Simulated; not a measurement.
Reactions of C$_{2}$H$_{6}$F$_{2}$Sn, SMILES `FC[CH](F)[SnH3]`.

Program: an electronic-structure code. Geometries: PBE0-D4/def2-TZVP. ΔE: electronic, gas phase. CCSD(T)/CBS is the MP2 limit (def2-TZVPP, def2-QZVPP) plus CCSD(T) − MP2 in def2-TZVPP, frozen cores. This one scheme is used for every species. def2 core potentials past Kr. For I, Se, Sn outer-core shells are correlated without core-valence functions, which leaves a few kJ/mol of doubt a bond. Scalar relativity is left out up to krypton. One conformer a species, not always the lowest.

```json
{"reaction": "`FC[CH](F)[SnH3]` + HI → `FCC(F)I` + `[SnH4]`", "HF/CBS(def2) (eV)": "0.10"}
{"reaction": "`FC[CH](F)[SnH3]` + HCl → `FCC(F)Cl` + `[SnH4]`", "HF/CBS(def2) (eV)": "0.03"}
{"reaction": "`FC[CH](F)[SnH3]` + NH₃ → `[NH2][SnH3]` + `FCCF`", "HF/CBS(def2) (eV)": "-0.46"}
{"reaction": "`FC[CH](F)[SnH3]` + `N[SiH](O)Cl` → `N[SiH](O)[SnH3]` + `FCC(F)Cl`", "HF/CBS(def2) (eV)": "1.30"}
{"reaction": "`FC[CH](F)[SnH3]` + `O[SiH2][SiH3]` → `[SiH3][SiH2][O][SnH3]` + `FCCF`", "HF/CBS(def2) (eV)": "-1.05"}
{"reaction": "`FC[CH](F)[SnH3]` + `[SiH3][SnH3]` → `FC[SiH2][SnH3]` + `F[CH2][SnH3]`", "HF/CBS(def2) (eV)": "0.07"}
{"reaction": "`FC[CH](F)[SnH3]` + `Cl[SiH](Cl)Cl` → `Cl[Si](Cl)(Cl)[SnH3]` + `FCCF`", "HF/CBS(def2) (eV)": "-0.64"}
{"reaction": "`FC[CH](F)[SnH3]` + `B[SeH]` → `B[Se]CF` + `F[CH2][SnH3]`", "HF/CBS(def2) (eV)": "0.29"}
{"reaction": "`FC[CH](F)[SnH3]` + `CCOCC` → `CC[O][SnH3]` + `CCC(F)CF`", "HF/CBS(def2) (eV)": "-1.13"}
{"reaction": "`FC[CH](F)[SnH3]` + `C=N` → `C=[N][SnH3]` + `FCCF`", "HF/CBS(def2) (eV)": "-0.44"}
```

Q: Give the CCSD(T)/CBS values in the same order. (Best estimate.)

A: Computed: 0.13, 0.25, -0.23, 1.26, -0.76, 0.06, -0.62, 0.26, -1.06, -0.26 eV.

Largest T1 diagnostic: 0.014, for `C=[N][SnH3]`.

Wall-clock times of runs on species here (2 to 15 atoms): PBE0-D4/def2-TZVPP single point (25 runs), 0.2 to 12 s each on 2 to 4 threads; PBE0-D4/def2-TZVP relaxation (25 runs), 0.65 to 87 s each on 2 to 4 threads; MP2/def2-QZVPP single point (18 runs), 6 to 44 s each on 2 to 4 threads; CCSD(T)/def2-TZVPP single point (25 runs), 0.25 s to 5.8 min each on 2 to 4 threads, plus one NVIDIA H100 GPU for one of the runs. They ran on various AMD EPYC, Arm Neoverse and Intel Xeon processors (where recorded). Some hosts and some GPUs were shared with other jobs. The program was a development build.
